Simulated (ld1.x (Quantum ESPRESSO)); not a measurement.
## Ge (Z = 32): TM pseudisation with PBE, non-relativistic reference atom.

* Element: germanium (Ge)
* Generator: ld1.x (Quantum ESPRESSO) 7.5
* Type: norm-conserving Troullier–Martins (Kleinman–Bylander form)
* Functional: PBE
* Relativity: non-relativistic
* Frozen core: [Ar]
* Valence charge: 14
* Reference configuration: 3d10 4s2 4p2
* Partial waves: 4s (bound): rc 1.65 bohr; 4p (bound): rc 2.05 bohr; 3d (bound): rc 1.10 bohr
* Local potential: all-electron potential smoothed inside 1.65 bohr (lloc = -1)
* Core correction: Bessel-smoothed model core inside 0.90 bohr

All-electron outer shells of the reference configuration (PBE, non-relativistic, ld1.x):

```json
{"shell": "3p", "level (eV)": "-114.37", "outermost node (bohr)": "0.23", "outermost maximum (bohr)": "0.55"}
{"shell": "3d", "level (eV)": "-30.15", "outermost node (bohr)": "–", "outermost maximum (bohr)": "0.50"}
{"shell": "4s", "level (eV)": "-11.40", "outermost node (bohr)": "0.78", "outermost maximum (bohr)": "1.77"}
{"shell": "4p", "level (eV)": "-3.93", "outermost node (bohr)": "0.83", "outermost maximum (bohr)": "2.22"}
```

**Question.** Estimate the cutoffs (Ry, on a coarse ladder) from which the occupation-weighted sum of valence levels, in a spherical-Bessel basis at the reference potential, stays within 10 and 1 mRy of its value at 400 Ry.

**Answer.** 230 Ry and over 300 Ry.

**Question.** Does the potential have ghost states?

**Answer.** No extra level below or beside the all-electron valence levels (s, p, d, f tested).

**Question.** Which valence shell sets the plane-wave cutoff?

**Answer.** 3d: its level needs 230 Ry to come within 1 mRy, against 35 Ry for 4s.

**Question.** Tests: 3d10 4s2 4p1; 3d10 4s2 4p0; 3d10 4s1 4p0; 3d10 4s2 4p2.3; 3d10 4s2 4p1.5; 3d10 4s0 4p0; 3d9 4s2 4p2. Which has the largest error in its energy relative to the reference configuration, and how large is it?

**Answer.** 3d9 4s2 4p2, with -421 meV (all-electron minus pseudo) on +39.60 eV.

The run behind this took 1.8 s of wall time on one thread (processor not recorded).
